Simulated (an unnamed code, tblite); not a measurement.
Cost and result up the ladder for Al(NHMe2)H3 (C₂H₁₀AlN) (14 atoms). Charge 0, multiplicity 1. Geometry: r2SCAN-D4/def2-SVP.

```xyz
14

Al    0.4692    0.1953    1.7597
N     0.2019    0.2755   -0.2850
C    -1.1791    0.6517   -0.6372
C     0.6161   -0.9842   -0.9292
H     0.8295    1.0206   -0.6034
H    -1.4265    1.6133   -0.1668
H    -1.8632   -0.1134   -0.2410
H    -1.3142    0.7250   -1.7301
H     0.5182   -0.9305   -2.0272
H     1.6579   -1.2063   -0.6595
H    -0.0201   -1.7975   -0.5502
H    -0.0073    1.6787    2.1590
H     2.0478   -0.1088    1.8125
H    -0.5303   -1.0194    2.0983
```

The unnamed code on 4 threads of Arm Neoverse V2 on a shared host; xTB runs through tblite. Times are rough, summed over both states, and most runs start from the orbitals of an earlier one. PBE0-D4/def2-TZVP serves as the yardstick here, not as an exact answer. The other state is a doublet.

The xTB rows come from tblite. HOMO above LUMO, or a gap near zero within one spin, warns that the state may not be the lowest or that an electron is smeared out.

Run but left out: PBE-D4/def2-TZVP (charge +1 doublet: an occupied level 0.18 eV above an empty one).

Raw xTB energies of ions are shifted by several eV.

```json
{"level": "GFN2-xTB", "functions": "31", "wall time": "–", "vertical IE (eV)": "13.32", "difference from PBE0-D4/def2-TZVP (eV)": "3.66", "remarks": "–"}
{"level": "GFN1-xTB", "functions": "41", "wall time": "–", "vertical IE (eV)": "14.34", "difference from PBE0-D4/def2-TZVP (eV)": "4.68", "remarks": "–"}
{"level": "PBE0-D4/def2-TZVP", "functions": "190", "wall time": "7.8 s", "vertical IE (eV)": "9.66", "difference from PBE0-D4/def2-TZVP (eV)": "0.00", "remarks": "–"}
{"level": "r2SCAN-D4/def2-TZVP", "functions": "190", "wall time": "9.4 s", "vertical IE (eV)": "9.49", "difference from PBE0-D4/def2-TZVP (eV)": "-0.16", "remarks": "gap within one spin near zero (+1 doublet)"}
```
